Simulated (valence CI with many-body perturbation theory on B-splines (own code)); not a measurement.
Values are calculated unless marked as measured or tabulated.
Sensitivity of CI+MBPT for Cf83+

Method: valence CI with perturbative core correlation (CI+MBPT): five valence electrons over a frozen Dirac-Fock core [Ne], radial functions for each j: 6 s, 6 p, 5 d, 3 f, 1 g, with the one-electron correlation potential Σ1 (screened to all orders), the two-electron term Σ2, the three-electron term Σ3, Breit, model QED; selected single and double excitations, second order for the rest, scaled by the run's own slope (own B-spline code, finite nucleus).

No measured spectrum was set against this ion. As an estimate, large intervals hold to a few tenths of a per cent, small ones and those within an open d or f shell to about a per cent. Among the levels kept, up to 820 cm⁻¹ of a level comes from second order outside the variational space, and about a tenth of that is noise between levels of different J, which matters for small intervals.

The reference run has the lowest level (3s^2 3p1/2^2 3p3/2) J=3/2 and an ionisation energy of 11826.6 eV. Its largest variational space holds 10000 state functions.

Levels are named by their leading jj configuration (3d3/2^4 stands for four electrons in 3d with j = 3/2), which in mixed levels can hold well under half, so a name can repeat and another be missing. Letters in brackets count levels of one name in rising energy.

Changed runs:
A. three-electron term on → off
B. size limit of the variational space 10000 → 3000; second order for the rest on → off; scale of Σ1 1 → 0
C. size limit of the variational space 10000 → 3000; three-electron term on → off; second order for the rest on → off
D. scale of Σ2 1 → -1 (bad on purpose)

Excitation energies of the reference run in cm⁻¹, and shifts in cm⁻¹:

```csv
Level,Reference,A,B,C,D
(3s^2 3p1/2^2 3d3/2) J=3/2,2671550,+2093,+3380,+2673,+6056
(3s^2 3p1/2^2 3d5/2) J=5/2,5226900,+3088,+1357,+4180,+9018
(3s^2 3p1/2 3p3/2^2) J=3/2,11415400,+62,-2859,+768,-6502
(3s^2 3p1/2 3p3/2^2) J=5/2,11537800,+355,-1982,+1931,-5806
(3s^2 3p1/2 3p3/2^2) J=1/2,11721500,+575,-3970,+174,-5032
(3s 3p1/2^2 3p3/2^2) J=5/2,13681300,-1019,+1797,+1325,-3017
(3s^2 3p1/2 3p3/2 3d3/2) J=3/2 [a],13932200,+290,+1179,+2115,-849
(3s 3p1/2^2 3p3/2^2) J=1/2,14017800,-75,-581,-43,-1235
(3s^2 3p1/2 3p3/2 3d3/2) J=5/2 [a],14038200,+1633,+1513,+3884,-688
(3s^2 3p1/2 3p3/2 3d3/2) J=1/2 [a],14094200,+1416,-789,+1347,-64
(3s^2 3p1/2 3p3/2 3d3/2) J=3/2 [b],14115000,+1368,+1173,+3214,+915
(3s^2 3p1/2 3p3/2 3d3/2) J=7/2,14169400,+2048,+1402,+4195,-677
Ionisation energy (eV),11826.6,+0.6,-1.2,+0.44,-0.6
```

Time and hardware: 4 timed runs behind this took 6.6 to 13 s of wall time each, on one thread of Intel Xeon 6975P-C (Granite Rapids). The hosts were shared, so the times are rough.
